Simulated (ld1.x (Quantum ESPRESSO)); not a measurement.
# Configuration tests for Bk (TM)

* Element: Bk
* Generator: ld1.x (Quantum ESPRESSO) 7.5
* Type: norm-conserving Troullier–Martins (Kleinman–Bylander form)
* Functional: LDA (PZ)
* Relativity: scalar-relativistic
* Frozen core: [Xe] 4f14 5d10
* Valence charge: 19
* Reference configuration: 5f9 6s2 6p6 6d0 7s1.5 7p0.5
* Partial waves: 6p (bound): rc 2.90 bohr; 6d (bound, empty): rc 3.00 bohr; 5f (bound): rc 1.35 bohr; 6s (bound): rc 1.40 bohr
* Local potential: the s channel
* Core correction: Bessel-smoothed model core inside 1.40 bohr

Occupied shells without a wave of their own: 7p, 7s. They enter only through the test configuration that unscreens the potential, and ld1.x also counts them in the model core charge.

Energies are relative to the spin-unpolarised reference configuration 5f9 6s2 6p6 6d0 7s1.5 7p0.5; without spin polarisation the order of configurations can differ from experiment. Spin-polarised rows fill each open shell by Hund’s rule, majority spin first.

ld1.x takes every shell without a wave as core, so the model core holds the 7p, 7s electrons as well and exchange and correlation see them twice. This cancels in the reference configuration, but the file is broken for other ones, and its errors say nothing about a proper core correction.

| valence configuration | charge | ΔE all-electron (eV) | error AE − PS (meV) |
| --- | --- | --- | --- |
| 5f9 6s2 6p6 6d0 7s2 7p0 | 0 | -1.623 | -2.6 |
| 5f9 6s2 6p6 6d0 7s1 7p0 | +1 | 5.166 | -209 |
| 5f9 6s2 6p6 6d0 7s0 7p0 | +2 | 17.609 | -778 |
| 5f8 6s2 6p6 6d0 7s2 7p0 | +1 | 7.881 | +7.2 |
| 5f9 6s2 6p6 6d0 7s1 7p1 | 0 | 1.704 | -19 |
| 5f9 6s2 6p6 6d0 7s0 7p1 | +1 | 9.525 | -168 |
| 5f10 6s2 6p6 6d0 7s0 7p0 | +1 | 5.942 | -463 |
| 5f9 6s2 6p6 6d0 7s1.5 7p0.5 (spin-polarised) | 0 | -3.228 | +666 |
| 5f9 6s2 6p6 6d0 7s2 7p0 (spin-polarised) | 0 | -4.678 | +679 |

The run behind this took 3.9 s of wall time on one thread (processor not recorded).
